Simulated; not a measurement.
The numbers below are computed, except where a source is named.
Ionisation of the fermium ion Fm+, [Rn] 5f12 7s1, to [Rn] 5f12 as the strength of local exchange is varied. Code: a radial shooting solver on a logarithmic mesh with Libxc functionals. Model: Dirac Kohn-Sham, Slater X-alpha exchange (alpha = 2/3 is LDA exchange), no correlation, spin-unpolarised, spherical densities, point nucleus; open shells fill j = l - 1/2 first.

alpha  E(Fm+) (hartree)  exchange (hartree)  IE (eV)  -e of the level emptied (eV)  <r> of it (bohr)
0.618       -34856.2357           -493.8482   11.692                 8.679 (7s1/2)             3.560
0.646       -34878.6184           -516.5784   11.847                 8.833 (7s1/2)             3.538
0.652       -34883.4167           -521.4532   11.880                 8.866 (7s1/2)             3.533
0.667       -34895.4155           -533.6461   11.964                 8.950 (7s1/2)             3.522
0.742       -34955.4759           -594.7422   12.390                 9.374 (7s1/2)             3.464
0.866       -35055.0171           -696.2330   13.114                10.102 (7s1/2)             3.373
1.016       -35175.8313           -819.7996   14.022                11.023 (7s1/2)             3.268

NIST Atomic Spectra Database: 12.4 +/- 0.4 eV (semi-empirical). The Delta-SCF value meets it near alpha = 0.74. Spin polarisation and multiplet splitting are left out, so open shells lie too high by an amount that depends on their filling.

Beside tabulated values, note that spin-unpolarised runs miss the spin-polarisation part of the exchange energy of open shells.

Cost: 14 timed runs behind this took 0.16 to 0.2 s of wall time each (median 0.18 s), on one thread (processor not recorded).
